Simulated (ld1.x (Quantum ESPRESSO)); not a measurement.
Transferability test, TM potential for Pu (Z = 94)

```json
{
 "Element": "plutonium",
 "Generator": "ld1.x (Quantum ESPRESSO) 7.5",
 "Type": "norm-conserving Troullier–Martins (Kleinman–Bylander form)",
 "Functional": "LDA (PZ)",
 "Relativity": "fully relativistic",
 "Frozen core": "[Xe] 4f14 5d10 6s2",
 "Valence charge": "14",
 "Reference configuration": "5f6 6p6 6d0 7s2 7p0",
 "Partial waves": "6p (bound): rc 3.00 bohr; 6d (bound, empty): rc 4.05 bohr; 5f (bound): rc 1.65 bohr; 7s (bound): rc 3.05 bohr",
 "Local potential": "the s channel",
 "Core correction": "a·sin(br)/r model core inside 1.30 bohr"
}
```

Open shells are filled in proportion to 2j + 1 (rel_dist='average').

Energies are relative to the spin-unpolarised reference configuration 5f6 6p6 6d0 7s2 7p0; without spin polarisation the order of configurations can differ from experiment.

| valence configuration | charge | ΔE all-electron (eV) | error AE − PS (meV) |
| --- | --- | --- | --- |
| 5f6 6p6 6d0 7s1 7p0 | +1 | 6.594 | -4.1 |
| 5f6 6p6 6d0 7s0 7p0 | +2 | 18.590 | -33 |
| 5f5 6p6 6d0 7s0 7p0 | +3 | 40.263 | -236 |
| 5f7 6p6 6d0 7s0 7p0 | +1 | 8.839 | -353 |
| 5f6 6p6 6d0.5 7s1.5 7p0 | 0 | 1.274 | -0.3 |
| 5f6 6p6 6d0 7s0 7p2 | 0 | 6.388 | -646 |
| 5f6 6p6 6d0 7s1 7p1 | 0 | 3.068 | -257 |

The run behind this took 3.7 s of wall time on one thread (processor not recorded).
